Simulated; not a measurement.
`C[O][Ge]([F])([F])[F]` and `[CH3][Ge]([F])([F])[F]` differ in one atom or group.

PBE0-D4/def2-TZVP geometries, multiplicity 1. Each molecule was computed in one conformer, which needn't be the lowest.

Scalar relativity is left out up to krypton.

```json
{"property": "size of the dipole moment (B3LYP/def2-TZVPP) / D", "`C[O][Ge]([F])([F])[F]`": "2.65"}
{"property": "size of the dipole moment (PBE/def2-TZVPP) / D", "`C[O][Ge]([F])([F])[F]`": "2.52"}
{"property": "HOMO energy (PBE/def2-TZVPP) / eV", "`C[O][Ge]([F])([F])[F]`": "-7.68"}
{"property": "HOMO–LUMO gap (ωB97M-V/def2-TZVPP) / eV", "`C[O][Ge]([F])([F])[F]`": "12.88"}
{"property": "LUMO energy (PBE0/def2-TZVPP) / eV", "`C[O][Ge]([F])([F])[F]`": "-1.03"}
{"property": "LUMO energy (ωB97M-V/def2-TZVPP) / eV", "`C[O][Ge]([F])([F])[F]`": "1.07"}
```

**Question.** What does the change do to each property? (An estimate is asked.)

**Answer.** The calculation gave: 
```csv
property,`[CH3][Ge]([F])([F])[F]`,shift
size of the dipole moment (B3LYP/def2-TZVPP) / D,3.66,1.01
size of the dipole moment (PBE/def2-TZVPP) / D,3.51,0.99
HOMO energy (PBE/def2-TZVPP) / eV,-8.92,-1.24
HOMO–LUMO gap (ωB97M-V/def2-TZVPP) / eV,14.47,1.59
LUMO energy (PBE0/def2-TZVPP) / eV,-0.16,0.87
LUMO energy (ωB97M-V/def2-TZVPP) / eV,1.67,0.60
```

With PBE0 the HOMO falls by 1.13 eV and the LUMO rises by 0.87 eV, so the gap widens by about 2.00 eV. PBE moves the HOMO by -1.24 eV and ωB97M-V by -0.98 eV. Dipoles are sizes alone; their direction can turn.

B3LYP here is the variant with VWN-RPA as its local correlation; programs differ in this.

Positive LUMOs are unbound, so they and the gaps depend on the basis.

Wall times of runs on species here (8 to 9 atoms): PBE0-D4/def2-TZVPP single point (2 runs), 0.95 to 24 s each on 2 to 4 threads; wB97M-V/def2-TZVPP single point (2 runs), 3.1 to 34 s each on 2 to 4 threads; PBE0-D4/def2-TZVP vibrational analysis, 41 s on 4 threads; PBE0-D4/def2-TZVP relaxation (2 runs), 5.5 s to 2.1 min each on 2 to 4 threads, plus one NVIDIA H100 GPU for one of the runs. The processor was AMD EPYC 9R45 (where recorded). Some hosts and some GPUs were shared, and the program was a development build.
